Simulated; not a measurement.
Species: U68+. Configuration: [Ar] 3d6 (the NIST ground configuration).

All-electron calculation, scalar-relativistic Kohn-Sham, LDA (Slater exchange, VWN5 correlation), spin-polarised, spherical densities, finite nucleus; open shells are filled with parallel spins first (spin-orbit coupling, left out, can overturn this in heavy ions); Fermi nuclear charge, rms radius 5.8571 fm. Program: a radial shooting solver on a logarithmic mesh with Libxc functionals.

Energy parts (hartree):
total: -23168.1017
kinetic: 27909.0717
electron-nucleus: -53701.8316
Hartree: 2894.0729
exchange-correlation: -269.4148

Orbitals (lengths in bohr, moments of r in powers of bohr; <r^-3> diverges for s and p1/2):
| orbital | occ. | eigenvalue (hartree) | <r^4> | <r^-3> |
|---|---|---|---|---|
| 1s up | 1 | -4440.709 | 1.963e-07 | - |
| 1s down | 1 | -4440.679 | 1.963e-07 | - |
| 2s up | 1 | -976.0270 | 0.00002634 | - |
| 2s down | 1 | -975.1556 | 0.00002629 | - |
| 2p up | 3 | -842.5256 | 0.00002371 | 47890 |
| 2p down | 3 | -841.7669 | 0.00002364 | 47970 |
| 3s up | 1 | -365.2964 | 0.0008073 | - |
| 3s down | 1 | -364.2466 | 0.0008110 | - |
| 3p up | 3 | -327.4047 | 0.0009116 | 12790 |
| 3p down | 3 | -326.3865 | 0.0009167 | 12730 |
| 3d up | 5 | -297.9749 | 0.0006478 | 1447 |
| 3d down | 1 | -296.7256 | 0.0006534 | 1443 |

The highest occupied level is 3d down at -8074.3 eV. The spin density at the nucleus is -272.3 e/bohr^3 (1s -66.1, 2s -596.5, 3s 390.2). For comparison, the ionisation energy in NIST's Atomic Spectra Database is 8090 eV (theoretical). In exact Kohn-Sham theory the highest level is minus the ionisation energy; the functional's error, spin-orbit coupling or QED terms that a run lacks, the filling of open shells and the uncertainty of a tabulated value can all part the two. Spin moment in Bohr magnetons: 4. Summed over all electrons, <r^2> = 0.3404 bohr^2, which gives a Langevin (diamagnetic) susceptibility term of -0.27 x 10^-6 cm^3/mol. The density falls to 0.001 e/bohr^3 at r = 0.49 bohr.

The run behind this took 0.13 s of wall time on one thread (processor not recorded).
